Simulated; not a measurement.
Values are calculated unless marked as measured or tabulated.
Task: All-electron atom: Ac2+ in [Rn] 7p1 (not the ground configuration). Level of theory: scalar-relativistic Kohn-Sham, exchange-only LDA, spin-polarised, spherical densities, finite nucleus; open shells are filled with parallel spins first (spin-orbit coupling, left out, can overturn this in heavy ions); Fermi nuclear charge, rms radius 5.6697 fm (a radial shooting solver on a logarithmic mesh with Libxc functionals). Some entries of the table are withheld. Estimate them.

orbital,occ.,eigenvalue (eV),<1/r> (bohr^-1),<r> (bohr)
1s up,1,-106921.6,115.6,0.01434
1s down,1,-106921.6,115.6,0.01434
2s up,1,-19753.16,27.23,0.06025
2s down,1,-19753.16,27.23,0.06025
2p up,3,-16607.67,23.15,0.05564
2p down,3,-16607.67,23.15,0.05564
3s up,1,-4935.801,10.06,0.1554
3s down,1,-4935.798,10.06,0.1554
3p up,3,-4054.467,8.905,0.1588
3p down,3,-4054.464,8.905,0.1588
3d up,5,-3246.557,8.295,0.1443
3d down,5,-3246.554,8.295,0.1443
4s up,1,-1235.581,4.379,0.3381
4s down,1,-1235.575,4.379,0.3381
4p up,3,-947.1051,3.882,0.3628
4p down,3,-947.0991,3.882,0.3628
4d up,5,-642.5203,3.505,0.3776
4d down,5,-642.5139,3.505,0.3776
4f up,7,-314.5883,3.153,0.3788
4f down,7,-314.5816,3.153,0.3788
5s up,1,-276.2188,1.946,0.7140
5s down,1,-276.2044,1.946,0.7140
5p up,3,-188.8293,1.681,0.8047
5p down,3,-188.8129,1.681,0.8047
5d up,5,-93.9372,1.372,0.9615
5d down,5,-93.9122,1.372,0.9614
6s up,1,-54.5278,0.8229,1.592
6s down,1,-54.4604,0.8234,1.591
6p up,3,-33.7920,0.6616,1.946
6p down,3,-33.6665,0.6644,1.936
7s up,0,(1),0.3370,3.738
6d up,0,(2),0.4280,2.954
6d down,0,(3),0.4486,2.815
7s down,0,(4),0.3545,3.595
7p up,1,(5),0.2705,4.633
7p down,0,(6),0.2770,4.591

Result: 
(1) 7s up eigenvalue (eV): -15.1204
(2) 6d up eigenvalue (eV): -14.5025
(3) 6d down eigenvalue (eV): -13.8351
(4) 7s down eigenvalue (eV): -13.7956
(5) 7p up eigenvalue (eV): -10.7782
(6) 7p down eigenvalue (eV): -9.0086

The calculation behind this took 0.41 s on one thread (processor not recorded).
